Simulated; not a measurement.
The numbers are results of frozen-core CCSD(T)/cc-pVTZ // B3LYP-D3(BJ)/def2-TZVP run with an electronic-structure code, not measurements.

Input:
```yaml
crystal:
  periodic: [false, false, false]
  atoms:
    - { symbol: Si, position_ang: [-1.722971, -1.049711, -0.115212] }
    - { symbol: N, position_ang: [-1.254825, 0.586838, 0.184867] }
    - { symbol: Si, position_ang: [0.303024, 1.344551, 0.068977] }
    - { symbol: Si, position_ang: [2.032873, -0.238775, 0.010798] }
    - { symbol: H, position_ang: [-0.525174, -1.899099, 0.065922] }
    - { symbol: H, position_ang: [-2.246086, -1.275021, -1.48691] }
    - { symbol: H, position_ang: [-2.782628, -1.451974, 0.840227] }
    - { symbol: H, position_ang: [-2.021524, 1.225664, 0.356086] }
    - { symbol: H, position_ang: [0.418626, 2.200503, -1.143922] }
    - { symbol: H, position_ang: [0.502086, 2.248176, 1.232431] }
    - { symbol: H, position_ang: [3.314992, 0.509218, -0.032349] }
    - { symbol: H, position_ang: [1.952569, -1.096906, -1.195762] }
    - { symbol: H, position_ang: [2.029038, -1.103463, 1.214847] }
basis:
  gaussian: { orbitals: cc-pVTZ }
correlation:
  method: ccsd_t
```

Output:

```
Functional definition: HF
1460 factors; integrals over basis functions are off by at most 1.2e-3 eV
mean field evaluation 1: about -25209.9948 eV, gradient 3.5e1 eV
mean field evaluation 2: about -25210.2616 eV, gradient 3.5e1 eV
mean field evaluation 4: about -25213.7103 eV, gradient 4.2e0 eV
mean field evaluation 8: about -25213.7838 eV, gradient 1.2e-1 eV
mean field evaluation 16: about -25212.5245 eV, gradient 2.0e1 eV
mean field -25213.78383981 eV, -926.5894655966 hartree, gradient 5.2e-6 eV, S^2 0.000000; 0 other end points of the search recorded, 0 dependent functions left out
16 core orbitals not correlated
reference -25213.78383981 eV, -926.5894655966 hartree; 13, 13 occupied and 229, 229 virtual orbitals, 1460 factors
second order -16.20728827 eV of doubles, -0.00000000 eV of singles
cycle   1  -17.43484237 eV  change    -1.2e0 eV  update   9.8e-2
cycle   2  -18.02336798 eV  change   -5.9e-1 eV  update   3.1e-2
cycle   3  -18.08669901 eV  change   -6.3e-2 eV  update   1.2e-2
cycle   4  -18.07863370 eV  change    8.1e-3 eV  update   3.3e-3
cycle   5  -18.07832934 eV  change    3.0e-4 eV  update   1.1e-3
cycle   6  -18.07795454 eV  change    3.7e-4 eV  update   3.1e-4
cycle   7  -18.07787781 eV  change    7.7e-5 eV  update   8.1e-5
cycle   8  -18.07790901 eV  change   -3.1e-5 eV  update   3.0e-5
perturbative correction -0.63247105 eV, -0.0232428824 hartree
Total energy: -25232.49421988 eV, -927.2770593816 hartree
```

Cost: roughly 4 core-minutes.
